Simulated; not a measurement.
One elementary step

Start structure (C₂H₇AlO, singlet), relaxed at PBE0-D4/def2-TZVP:

```json
{"atom": "Al1", "x (Å)": "0.2907", "y (Å)": "-0.4664", "z (Å)": "1.3001"}
{"atom": "C2", "x (Å)": "-0.0211", "y (Å)": "0.5276", "z (Å)": "-0.3585"}
{"atom": "C3", "x (Å)": "-0.4737", "y (Å)": "-0.3222", "z (Å)": "-1.5465"}
{"atom": "O4", "x (Å)": "0.7954", "y (Å)": "0.3121", "z (Å)": "2.7247"}
{"atom": "H5", "x (Å)": "0.9506", "y (Å)": "1.2522", "z (Å)": "2.7932"}
{"atom": "H6", "x (Å)": "0.1000", "y (Å)": "-2.0323", "z (Å)": "1.4327"}
{"atom": "H7", "x (Å)": "-0.7586", "y (Å)": "1.3146", "z (Å)": "-0.1532"}
{"atom": "H8", "x (Å)": "0.8991", "y (Å)": "1.0711", "z (Å)": "-0.6106"}
{"atom": "H9", "x (Å)": "0.2624", "y (Å)": "-1.0907", "z (Å)": "-1.7982"}
{"atom": "H10", "x (Å)": "-0.6336", "y (Å)": "0.2784", "z (Å)": "-2.4469"}
{"atom": "H11", "x (Å)": "-1.4112", "y (Å)": "-0.8445", "z (Å)": "-1.3367"}
```

The step: C₂H₇AlO ([CH3][CH2][AlH][OH]) → AlHO ([O][AlH]) + C₂H₆ (CC); bonds formed: C2–H5; bonds broken: Al1–C2, O4–H5. Program: an electronic-structure code. Basis: def2-TZVPP and def2-QZVPP. Cores are frozen in the correlated methods. Extrapolation: Hartree–Fock as exp(−7.88 √X), correlation as X^−2.97. Energies below are by CCSD(T) at an estimated basis limit (MP2 extrapolated from triple and quadruple zeta, plus CCSD(T) − MP2 in triple zeta).

**Question.** What are the electronic barrier and the energy of the step, from the start structure to the end structure? (Judge from chemistry; the value comes from the calculation.)

**Answer.** By the calculation: Barrier 2.840 eV; step energy 2.115 eV (uphill); reverse barrier, their difference, 0.724 eV. Barrier and step energy count from the start structure, the reverse barrier from the end structure.

The saddle point: One imaginary mode of 1292i cm⁻¹.
| pair | start (Å) | saddle (Å) | end (Å) |
| --- | --- | --- | --- |
| C2–H5 | 3.38 | 1.33 | 1.10 |
| Al1–C2 | 1.96 | 2.16 | 2.82 |
| O4–H5 | 0.96 | 1.45 | 2.69 |

Zero-point energy (harmonic, PBE0-D4): ZPE is 2.307 eV at the start and 2.210 eV at the saddle, so the barrier goes from 2.840 to 2.744 eV.

T1 diagnostic: at most 0.023.

Labels in which every atom is bracketed show which atoms are joined, not bond orders.

For scale, one of the runs: CCSD(T)/def2-TZVPP, 233 basis functions, launched by `dft run in.yaml --threads 4 --pin off --events-out ev --progress --plain --max-ram 9574MiB`. The run took 98 s on 4 CPU threads of an AMD EPYC (shared host), with 4.1 GiB of host memory at its peak.
